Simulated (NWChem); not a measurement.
The numbers come from NWChem runs, not from measurements. System: C2H4ClFOSi, charge 0, spin multiplicity 1, at a geometry optimised with B3LYP/def2-SVP. The structure started from a generated list of species. Level: RHF/def2-SVP.

Job file:

```
start mol
memory heap 200 mb stack 800 mb global 1000 mb
geometry units angstroms nocenter noautoz noautosym
  O     -2.631058     0.611915    -0.556951
  C     -1.715737    -0.146859    -0.381814
  C     -0.739491    -0.053153     0.764363
  F     -1.119976     0.919034     1.672255
  Si     1.047865     0.423003     0.232626
  Cl     1.793665    -1.063048    -1.017680
  H     -1.495337    -0.996576    -1.081572
  H     -0.702311    -1.040112     1.267835
  H      1.017495     1.716557    -0.491356
  H      1.877357     0.503350     1.458907
end
basis spherical
  * library def2-svp
end
scf
  rhf
  nopen 0
  maxiter 100
  thresh 1e-7
  semidirect memsize 60000000 filesize 0
end
task scf energy
```

Output (cleaned and shortened):

```
             Northwest Computational Chemistry Package (NWChem) 7.3.0
             --------------------------------------------------------

                                NWChem Input Module
                                -------------------

 Scaling coordinates for geometry "geometry" by  1.889725989
 (inverse scale =  0.529177249)

                             Geometry "geometry" -> ""
                             -------------------------

 Output coordinates in angstroms (scale by  1.889725989 to convert to a.u.)

  No.       Tag          Charge          X              Y              Z
 ---- ---------------- ---------- -------------- -------------- --------------
    1 O                    8.0000    -2.63105800     0.61191500    -0.55695100
    2 C                    6.0000    -1.71573700    -0.14685900    -0.38181400
    3 C                    6.0000    -0.73949100    -0.05315300     0.76436300
    4 F                    9.0000    -1.11997600     0.91903400     1.67225500
    5 Si                  14.0000     1.04786500     0.42300300     0.23262600
    6 Cl                  17.0000     1.79366500    -1.06304800    -1.01768000
    7 H                    1.0000    -1.49533700    -0.99657600    -1.08157200
    8 H                    1.0000    -0.70231100    -1.04011200     1.26783500
    9 H                    1.0000     1.01749500     1.71655700    -0.49135600
   10 H                    1.0000     1.87735700     0.50335000     1.45890700

 Effective nuclear repulsion energy (a.u.)     348.2410938074

            Nuclear Dipole moment (a.u.)
            ----------------------------
        X                 Y               Z
 ---------------- ---------------- ----------------
     0.0000056692    -0.0000018897    -0.0000018897


 Summary of "ao basis" -> "" (spherical)
 ------------------------------------------------------------------------------
       Tag                 Description            Shells   Functions and Types
 ---------------- ------------------------------  ------  ---------------------
 *                          def2-svp                  on all atoms
[...]
 Vector   33  Occ=0.000000D+00  E= 1.074651D-01
              MO Center= -7.0D-01,  2.2D-01, -9.6D-02, r^2= 4.7D+00
   Bfn.  Coefficient  Atom+Function         Bfn.  Coefficient  Atom+Function
  ----- ------------  ---------------      ----- ------------  ---------------
    69      0.697238   5 Si pz              109     -0.462907  10 H  s
    78      0.376157   6 Cl s                68      0.353687   5 Si py
    21     -0.324524   2 C  px               59      0.318190   5 Si s
    22     -0.311652   2 C  py                8      0.242431   1 O  py
    99     -0.231740   8 H  s                86      0.228135   6 Cl py

 Vector   34  Occ=0.000000D+00  E= 1.361959D-01
              MO Center=  6.9D-01,  3.6D-01,  2.8D-01, r^2= 5.0D+00
   Bfn.  Coefficient  Atom+Function         Bfn.  Coefficient  Atom+Function
  ----- ------------  ---------------      ----- ------------  ---------------
    31      1.216722   3 C  s                67      1.167744   5 Si px
    99     -0.626281   8 H  s               109     -0.498783  10 H  s
    35      0.357558   3 C  px               78     -0.352262   6 Cl s
    59      0.344070   5 Si s                86     -0.334679   6 Cl py
    17     -0.295383   2 C  s                87     -0.268036   6 Cl pz

 Vector   35  Occ=0.000000D+00  E= 1.584457D-01
              MO Center=  6.1D-01, -1.1D-01,  3.8D-01, r^2= 4.9D+00
   Bfn.  Coefficient  Atom+Function         Bfn.  Coefficient  Atom+Function
  ----- ------------  ---------------      ----- ------------  ---------------
    31      1.566678   3 C  s                68      1.286480   5 Si py
   104     -0.724384   9 H  s                99     -0.671396   8 H  s
    67      0.665527   5 Si px               78      0.436042   6 Cl s
    60     -0.335852   5 Si s                17     -0.317471   2 C  s
    23     -0.310687   2 C  pz               85     -0.305732   6 Cl px

 center of mass
 --------------
 x =  -0.00124386 y =  -0.00460588 z =  -0.00695641

 moments of inertia (a.u.)
 ------------------
         649.693174133491         325.455557188964         232.433598185501
         325.455557188964        1559.754705913224        -229.126650177589
         232.433598185501        -229.126650177589        1425.487786787822

  Mulliken analysis of the total density
  --------------------------------------

    Atom       Charge   Shell Charges
 -----------   ------   -------------------------------------------------------
    1 O    8     8.33   1.99  1.09  0.72  2.78  1.72  0.02
    2 C    6     5.74   1.99  0.92  0.23  1.90  0.60  0.10
    3 C    6     5.99   1.99  0.90  0.27  1.97  0.80  0.07
    4 F    9     9.37   1.99  1.12  0.83  3.33  2.09  0.01
    5 Si  14    13.16   2.00  1.99  0.99  0.04  5.94  1.19  0.72  0.28
    6 Cl  17    17.35   2.00  1.99  1.20  0.77  5.94  2.09  3.34  0.02
    7 H    1     0.95   0.76  0.17  0.02
    8 H    1     0.91   0.75  0.14  0.03
    9 H    1     1.10   0.74  0.34  0.01
   10 H    1     1.10   0.74  0.35  0.01

       Multipole analysis of the density wrt the origin
       ------------------------------------------------

     L   x y z        total         open         nuclear
     -   - - -        -----         ----         -------
     0   0 0 0     -0.000000      0.000000     64.000000

     1   1 0 0      0.961544      0.000000      0.000006
     1   0 1 0     -0.715231      0.000000     -0.000002
     1   0 0 1      0.147748      0.000000     -0.000002

     2   2 0 0    -43.954116      0.000000    589.106917
     2   1 1 0      5.798506      0.000000   -148.888020
     2   1 0 1      0.883740      0.000000   -104.442246
     2   0 2 0    -37.019002      0.000000    134.752909
     2   0 1 1     -1.519997      0.000000    109.335178
     2   0 0 2    -38.350307      0.000000    198.339656

 Task  times  cpu:        6.1s     wall:        6.1s

 Total times  cpu:        6.1s     wall:        6.1s
```
